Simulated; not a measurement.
Worked example: C2H7FSi + SiH2(SiH3)Br → CH7FSi2 + SiH2(CH3)Br

Gas-phase species: C2H7FSi `CC[SiH2]F`, singlet; SiH2(SiH3)Br, singlet; CH7FSi2 `F[SiH2]C[SiH3]`, singlet; SiH2(CH3)Br, singlet. The partners trade CH3 for SiH3: C–CH3 and Si–SiH3 bonds give way to C–SiH3 and Si–CH3.

Shapes, held fixed at every level: PBE0-D4/def2-TZVP. Flexible molecules stand in one conformer, not always the lowest. Programs: an electronic-structure code. Electronic energies: no zero-point or thermal term.

At CCSD(T)/def2-TZVPP; 1 Eh = 2625.50 kJ/mol:

| species | energy (Eh) |
| --- | --- |
| C2H7FSi | -469.141404 |
| SiH2(SiH3)Br | -3153.851061 |
| CH7FSi2 | -720.160953 |
| SiH2(CH3)Br | -2902.854605 |

Q: Work out ΔE of the reaction at this level.

A: 
1. Products less reactants: (-720.160953) + (-2902.854605) − [(-469.141404) + (-3153.851061)] = -0.023093 Eh = -60.6 kJ/mol.

Other levels give -66.8 (wB97M-V/def2-TZVPP) to -48.0 kJ/mol (PBE-D4/def2-TZVPP). No measured value is set beside it here. Relativity is left out for Br. Outer-core shells of Br are correlated, in sets that cover them unevenly.

Time and hardware: 27 timed runs behind this (inputs of 8 to 11 atoms) took 1.1 s to 2.9 min of wall time each (median 4.9 s), on 2 to 4 threads of AMD EPYC 7R13 or Arm Neoverse V2 (where recorded), plus one NVIDIA H100 GPU for 2 of the runs. Some hosts and some GPUs were shared, so the times are rough. The program was a development build.
